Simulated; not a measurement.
The numbers below are computed, except where a source is named.
Correlation energies from several functionals, in hartree. Species: Ir47+ [Ar] 3d10 4s2; B2+ [He] 2s1; Mc [Rn] 5f14 6d10 7s2 7p3; Cn [Rn] 5f14 6d10 7s2. Code: a radial shooting solver on a logarithmic mesh with Libxc functionals. Model: non-relativistic Kohn-Sham, PBE, spin-polarised, spherical densities, point nucleus. Every spin shell is full or empty, so the densities are truly spherical. Functionals are evaluated on that one density, not self-consistently.

functional    Ir47+        B2+       Mc       Cn
PW92        -3.8292   -0.18949  -12.518  -12.205
Chachiyo    -3.8059   -0.18594  -12.395  -12.085
PBE         -1.7261  -0.055411  -7.6186  -7.4206
LYP         -1.7027  -0.067173  -6.3906  -6.2578
TPSS        -1.7306  -0.053629  -7.6107  -7.4158
revTPSS     -1.7425  -0.056388  -7.6634  -7.4677
SCAN        -1.7511  -0.052952  -7.6690  -7.4755
B95         -2.5175  -0.068225  -9.5406  -9.2860

Cost: 4 timed runs behind this took 0.08 to 0.4 s of wall time each, on one thread (processor not recorded).
